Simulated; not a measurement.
Basis-set series for `CC(C)(C)[O][In]([F])[Cl]`. The species carries charge 0 and has multiplicity 1. In: def2 effective core potential. Geometry: relaxed with PBE0-D4/def2-TZVP. It is one conformer, not always the lowest.

```json
{"functional": "PBE0-D4", "basis": "def2-SVP", "functions": "173", "energy (Eh)": "-982.43169", "HOMO (eV)": "-8.16", "LUMO (eV)": "-2.30"}
{"functional": "PBE0-D4", "basis": "def2-QZVPP", "functions": "764", "energy (Eh)": "-983.02427", "HOMO (eV)": "-8.29", "LUMO (eV)": "-2.47"}
{"functional": "ωB97M-V", "basis": "def2-SVP", "functions": "173", "energy (Eh)": "-982.72231", "HOMO (eV)": "-10.51", "LUMO (eV)": "-0.27"}
{"functional": "ωB97M-V", "basis": "def2-QZVPP", "functions": "764", "energy (Eh)": "-983.32762", "HOMO (eV)": "-10.67", "LUMO (eV)": "-0.62"}
```

(1) Give the rows for def2-TZVPP. (Estimate.)

## Answers

(1) The calculation gave: 
```
functional       basis  functions  energy (Eh)  HOMO (eV)  LUMO (eV)
   PBE0-D4  def2-TZVPP        404   -982.98973      -8.27      -2.43
   ωB97M-V  def2-TZVPP        404   -983.29457     -10.65      -0.51
```

Computed with an electronic-structure code.

Wall-clock times of runs on this molecule (17 atoms): PBE0-D4/def2-TZVPP single point, 2.6 s; B97M-V/def2-TZVPP single point, 4.1 s; wB97M-V/def2-TZVPP single point, 7 s; PBE0-D4/def2-TZVP relaxation, 55 s. They ran on one NVIDIA H100 GPU, with 2 threads (processor not recorded). Some GPUs were shared, and the program was a development build.
